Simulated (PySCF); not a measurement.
C4H5 (SMILES [CH]1[C@@H]2C[C@H]12), doublet, at a GFN2-xTB geometry; CAMB3LYP/6-31G** in PySCF.

Starting point, a job that works:

Input for PySCF:
```python
from pyscf import gto, scf, dft

mol = gto.Mole()
mol.atom = '''
C 
C  1 2.225781
C  1 1.458246 2 41.645188
C  1 1.458246 3 64.362139 2 -44.956654
H  1 1.076193 4 125.696722 2 161.836655
H  2 1.082886 3 117.683794 1 -64.191081
H  2 1.084713 6 113.491110 3 144.029760
H  3 1.074872 1 131.908214 5 1.166515
H  4 1.074872 1 131.908214 5 -1.166515
'''
mol.basis = '6-31g**'
mol.charge = 0
mol.spin = 1
mol.verbose = 4
mol.build()

mf = dft.UKS(mol)
mf.xc = 'camb3lyp'
mf.kernel()
```

It converges to -155.18571 Eh.

Edit:
```diff
 C  1 1.458246 3 64.362139 2 -44.956654
-H  1 1.076193 4 125.696722 2 161.836655
+H  1 1.076193 1 125.696722 2 161.836655
 H  2 1.082886 3 117.683794 1 -64.191081
```

Predict the outcome of the edited job.

Row 5 names one atom for both the bond and the angle. The program stops before any SCF cycle: `numpy.linalg.LinAlgError: A singular matrix detected: slice(s) [0] are singular.`.

Edit:
```diff
 mol.basis = '6-31g**'
-mol.charge = 0
+mol.charge = 1
 mol.spin = 1
```

What does the program do after this edit?

The charge was typed as 1. The program stops before any SCF cycle: `RuntimeError: Electron number 28 and spin 1 are not consistent`.

Edit:
```diff
 '''
-mol.basis = '6-31g**'
+mol.basis = '6-3g1**'
 mol.charge = 0
```

What happens when this is run?

The basis name is misspelt as 6-3g1**. The program stops before any SCF cycle: `pyscf.lib.exceptions.BasisNotFoundError: 6-3g1**`.

Edit:
```diff
 mf.xc = 'camb3lyp'
+mf.max_cycle = 4
 mf.kernel()
```

What does the program do after this edit?

max_cycle is too small for the SCF. The run doesn't converge: `SCF not converged.`.
